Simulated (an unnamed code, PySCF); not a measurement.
PySCF was given this input:
```python
from pyscf import gto, scf, dft

mol = gto.M(
    atom='''
C    -0.51390156    0.07626767    0.02223563
O     0.76449148   -0.11345749   -0.03307821
H    -1.00021609   -0.07494676    1.06091615
H    -0.87862308    1.13345583   -0.27366344
H    -1.15368332   -0.60845513   -0.65604075
''',
    basis='aug-cc-pvdz',
    charge=-1,
    verbose=4,
)

mf = dft.RKS(mol)
mf.xc = 'r2scan'
mf.grids.atom_grid = (99, 590)
mf.grids.prune = None
mf.kernel()
```

**Question.** Give the equivalent unnamed-code input.

**Answer.** Several could match; the one computed here: 
Unnamed-code input:
```yaml
crystal:
  periodic: [false, false, false]
  atoms:
    - {symbol: C, position_ang: [-0.51390156, 0.07626767, 0.02223563]}
    - {symbol: O, position_ang: [0.76449148, -0.11345749, -0.03307821]}
    - {symbol: H, position_ang: [-1.00021609, -0.07494676, 1.06091615]}
    - {symbol: H, position_ang: [-0.87862308, 1.13345583, -0.27366344]}
    - {symbol: H, position_ang: [-1.15368332, -0.60845513, -0.65604075]}
basis:
  gaussian:
    orbitals: aug-cc-pVDZ
hamiltonian:
  xc: r2scan
total_charge: -1
accuracy: high
```

Both were run: PySCF gave -115.054302 Eh and the unnamed code -115.054299 Eh, 0.003 mEh apart.
